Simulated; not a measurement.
Ideal-gas functions of `[C]#C[SiH](N)Cl` radical at 400 K and 1 bar, from a frequency run at PBE0-D4/def2-TZVP.

Molar mass 104.59 g/mol, point group C1 (symmetry number 1), electronic degeneracy 2, moments of inertia 121.316, 206.132, 300.311 u Å². Harmonic wavenumbers (cm⁻¹, unscaled): 103, 135, 200, 222, 303, 343, 391, 525, 641, 727, 829, 897, 919, 1578, 2168, 2278, 3607, 3703.

Use S(trans) = R[1.5 ln M + 2.5 ln T − 1.1517]; rotational temperatures θ = 24.2544 K / I; S(rot) = R[ln(√π/σ · √(T³/θAθBθC)) + 1.5]; for each mode x = 1.438777 ν̃/T, S = R[x/(eˣ − 1) − ln(1 − e⁻ˣ)] and H = RT x/(eˣ − 1); 1 cm⁻¹ = 0.0119627 kJ/mol; R = 8.31446 J/(mol·K).

By hand: the entropy, in J/(mol·K).

Translation 173.0. Rotation: θ = 0.1999, 0.1177, 0.0808 K, giving 118.0. Vibration, mode by mode: 16.62, 14.40, 11.23, 10.40, 8.00, 7.08, 6.13, 4.16, 3.00, 2.35, 1.76, 1.45, 1.36, 0.19, 0.03, 0.02, 0.00, 0.00, in all 88.2. Electronic 5.8. Sum 385.0 J/(mol·K).

By hand: H − E and G − E in kJ/mol, counted from the electronic energy.

Zero-point energy ½ × 19569 × 0.0119627 = 117.0; thermal vibration 18.9; translation, rotation and pV give 4 RT = 13.3. H − E = 149.2 kJ/mol, and G − E = 149.2 − 400 × 385.0/1000 = -4.8 kJ/mol.

Vibration gives 23 % of the entropy, 31.0 J/(mol·K) of it from the modes under 150 cm⁻¹: soft modes count most, and the harmonic formula is weakest for them. The sum counts one conformer and one mirror image; others add a mixing term.

Wall-clock times of runs on this molecule (8 atoms): PBE0-D4/def2-TZVP relaxation, 78 s; PBE0-D4/def2-TZVP vibrational analysis, 2.3 min. They ran on 4 threads of Arm Neoverse V1. The hosts were shared with other jobs. The program was a development build.
